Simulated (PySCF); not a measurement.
Simulated absorption spectrum

Compound: C2H7FN2Si2.
SMILES: `N#CC[Si@H](F)[SiH2]N`

Computed with TDDFT CAM-B3LYP/def2-SVPD, vertical, gas phase, core orbitals frozen in the response in PySCF 2.14.0, density-fitted response routines. Isolated species at its GFN2-xTB geometry (one conformer only). Torsions of this conformer, `[N:1]#[C:2][CH2:3][Si@H:4]([F:5])[SiH2:6][NH2:7]`: C2–C3–Si4–F5 -178°, C3–Si4–Si6–N7 178°, H–N7–Si6–Si4 170°, H–N7–Si6–Si4 -50°.

Computed states:

```csv
state,E (eV),f
S1,5.77,0.0082
S2,6.38,0.012
S3,6.82,0.024
S4,7.19,0.0096
S5,7.31,0.020
S6,7.54,0.010
S7,7.61,0.0076
S8,7.81,0.025
```

Each state is given a Gaussian of 0.25 eV full width at half maximum, with ε(max) = 2.175×10⁸ f / Δν̃ (Δν̃ the width in cm⁻¹). The width is an assumption, not a result. The curve ends short of the highest state used, and states not computed would add to its high-energy end.

Q: Give the broadened spectrum and its maxima.

A: 
```
λ (nm)  ε (L mol⁻¹ cm⁻¹)
 171.9              2506
 174.4              1254
 176.9               857
 179.4              1888
 181.9              2633
 184.4              1725
 187.0               597
 189.5               486
 192.0              1012
 194.5              1319
 197.0               955
 199.5               399
 202.0               102
 204.5                38
 207.0               115
 209.6               367
 212.1               708
 214.6               888
 217.1               745
 219.6               429
 222.1               174
 224.6                51
 227.1                11
 229.6                 2
```

Maxima: 215 nm (5.77 eV), ε about 890, made up of S1 (100%); 194 nm (6.38 eV), ε about 1300, made up of S2 (100%); 182 nm (6.82 eV), ε about 2600, made up of S3 (100%) (ε in L mol⁻¹ cm⁻¹; maxima over ε = 5, shares over 10%). At its high-energy end, 7.21 eV, the curve is still rising (ε about 2500, from S4 and S5).

Q: Does any computed singlet lie in the visible range?

A: No computed singlet lies in the visible range (380 to 750 nm); the lowest, at 215 nm, stands 2.51 eV above its violet end (3.26 eV).

Q: Coming from long wavelengths, where does ε first pass 100 L mol⁻¹ cm⁻¹?

A: At about 223 nm (5.55 eV), 0.22 eV below S1.

Q: What would ε be at 6.82 eV, the highest of these maxima, with half the width (0.125 eV)?

A: About 5270 L mol⁻¹ cm⁻¹ against 2640, a factor of about 2.00; a lone state at its own centre would give exactly 2.

Timing: the TDDFT CAM-B3LYP/def2-SVPD run behind this (14 atoms in its input) needed 84 s of wall time on one thread of Arm Neoverse N1, with a peak memory of 0.94 GiB. The host was shared with other jobs, which can slow a run.
